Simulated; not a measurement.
Rn I, configuration [Rn] (the NIST ground configuration).

Method: non-relativistic Kohn-Sham, r2SCAN, spin-polarised, spherical densities, point nucleus; meta-GGA in the generalised Kohn-Sham scheme; relativity is left out, which matters for an element this heavy; computed with a radial shooting solver on a logarithmic mesh with Libxc functionals.

Energy parts (Ry):
total: -43742.4821
kinetic: 43732.9191
electron-nucleus: -103954.8722
Hartree: 17263.2867
exchange-correlation: -783.8157

Orbitals (lengths in bohr, moments of r in powers of bohr; r(90%) holds 90 % of the orbital's charge):
| orbital | occ. | eigenvalue (Ry) | r(90%) |
|---|---|---|---|
| 1s | 2 | -6420.439 | 0.0313 |
| 2s | 2 | -1097.052 | 0.113 |
| 2p | 6 | -1058.077 | 0.101 |
| 3s | 2 | -268.4329 | 0.269 |
| 3p | 6 | -249.7187 | 0.261 |
| 3d | 10 | -214.8328 | 0.236 |
| 4s | 2 | -63.47676 | 0.569 |
| 4p | 6 | -55.02305 | 0.578 |
| 4d | 10 | -39.38409 | 0.594 |
| 4f | 14 | -18.05811 | 0.623 |
| 5s | 2 | -12.06709 | 1.22 |
| 5p | 6 | -9.02856 | 1.30 |
| 5d | 10 | -3.90094 | 1.56 |
| 6s | 2 | -1.28176 | 3.08 |
| 6p | 6 | -0.59888 | 3.73 |

The highest occupied level is 6p at -8.148 eV. The electron density at the nucleus is 4.579e+05 e/bohr^3.

Time and hardware: the run behind this took 0.39 s of wall time on one thread (processor not recorded).
